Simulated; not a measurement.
Q: These are the eigenvalues of the occupied orbitals of an atom or ion with whole-number occupations (hartree). All-electron calculation, Dirac Kohn-Sham, PBE, spin-unpolarised, spherical densities, finite nucleus; Fermi nuclear charge, rms radius of each element as measured or else 0.836 A^(1/3) + 0.57 fm. Program: a radial shooting solver on a logarithmic mesh with Libxc functionals.

1s1/2: -3615.203
2s1/2: -658.3112
2p1/2: -633.7625
2p3/2: -532.6858
3s1/2: -161.9621
3p1/2: -150.7425
3p3/2: -127.8822
3d3/2: -109.5384
3d5/2: -104.7517
4s1/2: -39.14384
4p1/2: -34.18281
4p3/2: -28.43686
4d3/2: -20.37663
4d5/2: -19.30595
4f5/2: -8.78580
4f7/2: -8.52702
5s1/2: -8.08137
5p1/2: -6.28185
5p3/2: -5.08072
5d3/2: -2.49510
5d5/2: -2.33207
6s1/2: -1.46841
6p1/2: -1.02270
6p3/2: -0.86310

Which element is it, and in what charge state? The configuration may be excited. Open shells, if any, fill j = l - 1/2 first.

A: Z = 86, radon, charge +2: Rn2+ in [Hg] 6p4. The list shows which subshells hold electrons but not how many an open one holds; the 1s level, -3615.2 hartree, gives Z - s = 85.0 by -(Z - s)^2/2, which with screening and relativity narrows Z to a few neighbours, and the depths of the outer levels then fix element, charge and occupations together.

Run time: the calculation behind this needed 0.15 s (wall time) on one thread (processor not recorded).
